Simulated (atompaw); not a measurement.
## How hard is this mendelevium PAW (atompaw) potential?

```
Element                 : Md
Generator               : atompaw 4.2.0.5
Type                    : PAW
Functional              : PBE
Relativity              : scalar-relativistic
Frozen core             : [Xe] 4f14 5d10 5f12
Valence charge          : 11
Reference configuration : 6s2 6p6 6d1 7s2 7p0
Partial waves           : 6s (bound): rc 2.15 bohr; 7s (bound): rc 1.95 bohr; 6p (bound): rc 2.40 bohr; 7p (bound, empty): rc 2.80 bohr; 6d (bound): rc 3.00 bohr; 6d channel at 1.8 Ry: rc 3.00 bohr; 6f channel at -0.1 Ry: rc 3.00 bohr
Local potential         : bessel scheme, radius 2.35 bohr
Core correction         : smooth core density matched at 2.05 bohr
Augmentation charge     : sinc compensation charge, radius 2.20 bohr; PAW radius 3.00 bohr; waves and projectors: custom polynom2 7 10 vanderbiltortho
```

The pseudo-atom Hamiltonian at the reference potential is diagonalised in spherical Bessel functions j_l(qr) that vanish at 20 bohr, with q² up to the cutoff. All-electron valence levels (Ry): 6s -4.8872, 7s -0.3657, 6p -2.1116, 7p -0.0811, 6d -0.1103.

Task: How do the lowest levels (Ry) of each channel move with the cutoff, and are there ghosts?

Result:

```
cutoff (Ry)     s #1     s #2     p #1     p #2     d #1    f #1    f #2  Σ f·Δε (mRy)
          8  -4.8758  -0.3452  -2.0861  -0.0800  -0.0990  0.0945  0.2097         227.6
         12  -4.8847  -0.3624  -2.0934  -0.0808  -0.1082  0.0945  0.2097         122.9
         21  -4.8871  -0.3657  -2.1099  -0.0810  -0.1097  0.0945  0.2097          11.0
         30  -4.8872  -0.3657  -2.1111  -0.0810  -0.1100  0.0945  0.2097           3.1
         45  -4.8872  -0.3657  -2.1114  -0.0810  -0.1102  0.0945  0.2097           0.9
         55  -4.8872  -0.3657  -2.1115  -0.0810  -0.1102  0.0945  0.2097           0.5
        400  -4.8872  -0.3657  -2.1115  -0.0810  -0.1103  0.0945  0.2097           0.0
```

Result: no extra level below or beside the all-electron valence levels (s, p, d, f tested); 10 mRy is reached at 25 Ry and 1 mRy at 45 Ry.

Run time: the atompaw run behind this needed 12 s (wall time) on one thread (processor not recorded).
